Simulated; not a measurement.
Results of a calculation; reference values are marked as such.
All-electron atom: Bk64+ in [Ar] 3d10 4s2 4p3. Level of theory: scalar-relativistic Kohn-Sham, PBEsol, spin-polarised, spherical densities, finite nucleus; open shells are filled with parallel spins first (spin-orbit coupling, left out, can overturn this in heavy ions); Fermi nuclear charge, rms radius 5.82 fm (estimated from 0.836 A^(1/3) + 0.57 fm) (a radial shooting solver on a logarithmic mesh with Libxc functionals).

Radial electron density D(r) = 4 pi r^2 rho(r):

| r (bohr) | D(r) (e/bohr) | spin D(r) |
|---|---|---|
| 0.0005172 | 12.53 | -0.000302 |
| 0.0005831 | 14.70 | -0.000325 |
| 0.0006575 | 17.21 | -0.000337 |
| 0.0007354 | 19.90 | -0.000332 |
| 0.0008291 | 23.19 | -0.000296 |
| 0.0009349 | 26.95 | -0.000210 |
| 0.001054 | 31.22 | -0.0000475 |
| 0.001179 | 35.72 | 0.000210 |
| 0.001329 | 41.12 | 0.000655 |
| 0.001499 | 47.14 | 0.00136 |
| 0.00169 | 53.80 | 0.00245 |
| 0.00189 | 60.60 | 0.00397 |
| 0.002131 | 68.46 | 0.00637 |
| 0.002403 | 76.87 | 0.00994 |
| 0.002709 | 85.71 | 0.0152 |
| 0.00303 | 94.22 | 0.0222 |
| 0.003417 | 103.4 | 0.0329 |
| 0.003852 | 112.4 | 0.0483 |
| 0.004343 | 120.9 | 0.0702 |
| 0.004858 | 128.0 | 0.0986 |
| 0.005477 | 134.4 | 0.141 |
| 0.006176 | 139.1 | 0.199 |
| 0.006963 | 141.9 | 0.279 |
| 0.007851 | 142.5 | 0.386 |
| 0.008781 | 141.2 | 0.517 |
| 0.009901 | 138.0 | 0.699 |
| 0.01116 | 133.5 | 0.929 |
| 0.01259 | 128.7 | 1.21 |
| 0.01408 | 125.0 | 1.52 |
| 0.01587 | 123.3 | 1.90 |
| 0.0179 | 125.0 | 2.31 |
| 0.02018 | 131.0 | 2.70 |
| 0.02257 | 140.6 | 3.00 |
| 0.02545 | 154.0 | 3.20 |
| 0.02869 | 168.6 | 3.18 |
| 0.03235 | 181.3 | 2.89 |
| 0.03618 | 188.5 | 2.37 |
| 0.0408 | 188.8 | 1.58 |
| 0.046 | 181.0 | 0.734 |
| 0.05186 | 167.2 | 0.109 |
| 0.05801 | 153.0 | 0.0168 |
| 0.06541 | 141.8 | 0.688 |
| 0.07375 | 139.2 | 2.17 |
| 0.08315 | 146.1 | 4.09 |
| 0.09375 | 158.2 | 5.70 |
| 0.1049 | 167.0 | 6.15 |
| 0.1182 | 166.1 | 5.04 |
| 0.1333 | 150.4 | 2.68 |
| 0.1503 | 122.7 | 0.456 |
| 0.1681 | 93.23 | 0.121 |
| 0.1895 | 66.36 | 2.68 |
| 0.2137 | 48.90 | 7.65 |
| 0.241 | 39.41 | 12.8 |
| 0.2695 | 33.35 | 15.3 |
| 0.3039 | 26.08 | 14.5 |
| 0.3426 | 17.53 | 10.7 |
| 0.3863 | 9.645 | 6.31 |
| 0.4321 | 4.493 | 3.08 |
| 0.4872 | 1.553 | 1.11 |
| 0.5493 | 0.4069 | 0.303 |
| 0.6193 | 0.07840 | 0.0608 |
| 0.6927 | 0.01241 | 0.00996 |
| 0.781 | 0.001197 | 0.000995 |

D(r) has 3 maxima, at r = 0.00766, 0.0386, 0.111 bohr, and minima at 0.0160, 0.0714 bohr, inside which lie 1.84, 10.76 electrons.

The run behind this took 0.19 s of wall time on one thread (processor not recorded).
